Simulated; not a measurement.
Computed with an electronic-structure code on PBE0-D4/def2-TZVP structures; ΔE is electronic, products minus reactants. CCSD(T)/CBS adds triple-zeta CCSD(T) − MP2 to the extrapolated MP2 energy (def2 sets, frozen cores). This one scheme is used for every species. DFT in def2-TZVPP. B3LYP here is the variant with VWN-RPA as its local correlation; programs differ in this. Each species was taken in one conformer, which may not be the lowest.

Reaction (cleavage of the Si–B bond): `FCOB[SiH2]S` + NH₃ → `N[SiH2]S` + `BOCF`

| level | ΔE (kJ/mol) | difference from CCSD(T)/CBS |
| --- | --- | --- |
| PBE-D4 | -58.9 | 15.8 |
| r2SCAN-D4 | -71.9 | 2.8 |
| PBE0-D4 | -65.6 | 9.1 |
| B3LYP-D4 | -74.4 | 0.3 |
| ωB97X-V | -74.8 | -0.1 |
| ωB97M-V | -79.0 | -4.3 |
| B2PLYP | -79.1 | -4.4 |
| PBE | -60.4 | 14.3 |
| r2SCAN | -72.8 | 1.9 |
| PBE0 | -67.3 | 7.4 |
| B3LYP | -76.6 | -1.9 |
| HF/def2-TZVPP | -92.8 | -18.1 |
| MP2/def2-TZVPP | -81.0 | -6.3 |
| SCS-MP2/def2-TZVPP | -82.1 | -7.4 |
| CCSD/def2-TZVPP | -75.6 | -0.9 |
| CCSD(T)/def2-TZVPP | -72.8 | 1.9 |
| HF/def2-QZVPP | -94.1 | -19.4 |
| MP2/def2-QZVPP | -82.5 | -7.8 |
| SCS-MP2/def2-QZVPP | -83.6 | -8.9 |
| HF/CBS(def2) | -94.2 | -19.5 |
| MP2/CBS(def2) | -82.9 | -8.2 |
| CCSD/CBS(def2) | -77.5 | -2.8 |
| CCSD(T)/CBS | -74.7 | 0 |

Largest T1 diagnostic among the species: 0.013.

In def2-TZVPP, CCSD(T) changes the Hartree–Fock value by +20.0 kJ/mol (the triples alone add +2.9 kJ/mol) and MP2 changes it by +11.8 kJ/mol. From PBE to PBE0 (25 % exact exchange), in def2-TZVPP and without D4, ΔE moves by −6.9 kJ/mol.

CCSD(T)/CBS has its own doubt, a few kJ/mol and more with outer-core shells, so smaller differences from it don't rank the levels.

Wall-clock times of runs on species here (4 to 12 atoms): PBE-D4/def2-TZVPP single point (4 runs), 1.1 to 2.4 s each on 2 threads, plus one NVIDIA H100 GPU for one of the runs; wB97X-V/def2-TZVPP single point (4 runs), 1.9 to 8 s each on 2 threads, plus one NVIDIA H100 GPU for one of the runs; CCSD(T)/def2-QZVPP single point, 10 s on 2 threads; PBE0-D4/def2-TZVP vibrational analysis (3 runs), 7.5 to 76 s each on 2 threads. They ran on AMD EPYC 7R13 or Arm Neoverse V1. The hosts and some GPUs were shared, and the program was a development build.
